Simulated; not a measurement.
Compare A (`BC[SiH2]CC`) with its isomer B (`CCB(C)[SiH3]`).

Isolated molecules relaxed with PBE0-D4/def2-TZVP; ΔE leaves out vibrations. CBS: MP2 limit from def2 TZ/QZ plus the TZ coupled-cluster correction, frozen cores. DFT in def2-TZVPP. B3LYP here is the variant with VWN-RPA as its local correlation; programs differ in this. One conformer a species, not always the lowest.

**Question.** Which is lower in electronic energy at CCSD(T)/CBS, and by how much? (An estimate is asked.)

**Answer.** The program gave: A, by 25.1 kJ/mol.

**Question.** Give E(B) − E(A) in kJ/mol with B3LYP-D4, PBE-D4, MP2/def2-TZVPP, ωB97M-V, CCSD(T)/def2-TZVPP, B3LYP, r2SCAN-D4. (Estimate.)

**Answer.** The program gave: B3LYP-D4 21.1, PBE-D4 13.3, MP2/def2-TZVPP 31.8, ωB97M-V 28.3, CCSD(T)/def2-TZVPP 23.8, B3LYP 19.1, r2SCAN-D4 20.2. None reverses the order clearly.

Largest T1 diagnostic: 0.011.

From PBE to PBE0 (25 % exact exchange), in def2-TZVPP and without D4, E(B) − E(A) moves by +4.4 kJ/mol.

Wall times of runs on species here (16 atoms): PBE-D4/def2-TZVPP single point (2 runs), 4 to 4.3 s each; CCSD(T)/def2-TZVPP single point (2 runs), 10 to 21 min each. They ran on 4 threads of Arm Neoverse V1 or Intel Xeon Platinum 8259CL. The hosts were shared, so the times are rough. The program was a development build.
